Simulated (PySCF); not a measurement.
CH₃Cl, charge +1, doublet, geometry from GFN2-xTB (a state made from the parent by changing its charge; the spin is typed, not shown lowest).

Input for PySCF:
```python
from pyscf import gto, scf

mol = gto.M(
    atom='''
C    -0.00131604    0.04523262   -1.08238306
Cl    0.00077875   -0.02676598    0.64048998
H    -0.03211593    1.09416315   -1.42147319
H     0.90873300   -0.42897516   -1.48626886
H    -0.88195964   -0.48156210   -1.48628921
''',
    basis='6-31g',
    charge=1,
    spin=1,
    verbose=4,
)

mf = scf.UHF(mol)
mf.kernel()
```

What is the computed HOMO energy (PySCF with HF/6-31G)?

-20.36 eV

What Mulliken (on the basis functions themselves) charges in atom order does HF/6-31G give?

C1 -0.78, Cl2 0.76, H3 0.34, H4 0.35, H5 0.33

What total energy does HF/6-31G give?

-498.6603 Eh

Give the <S^2> at the level HF/6-31G.

0.754

What number of basis functions does HF/6-31G give?

28

What is the computed nuclear repulsion energy (HF/6-31G)?

52.3232 Eh

These values belong to the state on which the SCF converged, which isn't shown to be the lowest.
